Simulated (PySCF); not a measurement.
# Unknown compound

Molecular formula: C$_{7}$H$_{4}$FNO. Simulated spectra:

¹H NMR (400 MHz, computed): δ 7.51 (m, 1H), 7.46 (m, 1H), 7.41 (m, 1H), 7.40 (m, 1H).

¹³C{¹H} NMR (computed): δ 168.2 (C), 132.2 (CH), 131.1 (CH), 130.5 (C), 130.3 (CH), 127.7 (C), 121.8 (CH).

[PySCF 2.14: shielding tensors at PBE0/pcSseg-1 (GIAO); GFN2-xTB structure; single conformer; no solvent; non-relativistic]

Chemical shifts δ = σref − σ; ¹H, ¹³C against TMS, all at this level.

Task: Which of these isomers gave the spectra?
A. Fc1cccc2cnoc12
B. O=C=Nc1ccccc1F
C. C#CC(=C)c1conc1F
D. Fc1cccc2oncc12

Result: B. 

1. Rings plus π bonds: 6 (1 ring in the answer).
2. 7 carbon signals for 7 carbons: no two carbons are equivalent.
3. Carbon types of the structure: 3 × C, 4 × CH, which accounts for all hydrogens.
4. δC 168.2: aromatic carbon bearing fluorine; σ withdrawal by the attached heteroatom moves it downfield of the ring CH carbons.
5. δC 132.2, 131.1, 130.3, 121.8: aromatic CH.
6. δC 130.5: central carbon of a heterocumulene.
7. δC 127.7: aromatic carbon bearing nitrogen.
8. δH 7.51, 7.46, 7.41, 7.40: hydrogen on an aromatic CH; aromatic region.

The others: Fc1cccc2cnoc12 has carbons computed at 158.4, 156.7, 149.4, 133.6, 129.7, 121.8, 120.7; C#CC(=C)c1conc1F has carbons computed at 180.6, 167.4, 133.8, 122.6, 116.0, 87.9, 85.8, with a different DEPT pattern; Fc1cccc2oncc12 has carbons computed at 172.8, 165.6, 146.0, 134.9, 118.7, 114.6, 110.8.

Splittings by ¹⁹F in the carbon and heteronuclear signals aren't shown, as no couplings were computed. Shifts are as computed. Against solution values, carbons near 30 ppm lie about +3 ppm off and those near 130 ppm about +5 ppm. Of 1211 compounds with measured shifts, 218 miss one by over three times the rms of a fit or turn the order of signals round; such compounds aren't used in these exercises. No couplings were computed; multiplicities are counted from neighbouring protons, with m where these are inequivalent, close in shift, in a saturated or five-membered ring or joined by F or P, and br s for small geminal =CH2 splittings.

Time and hardware: 4 timed runs behind this (PBE0/pcSseg-1 NMR shielding; inputs of 14 atoms) took 35 to 58 s of wall time each, on one thread of Intel Xeon Platinum 8488C (where recorded). Some hosts were shared, so the times are rough.
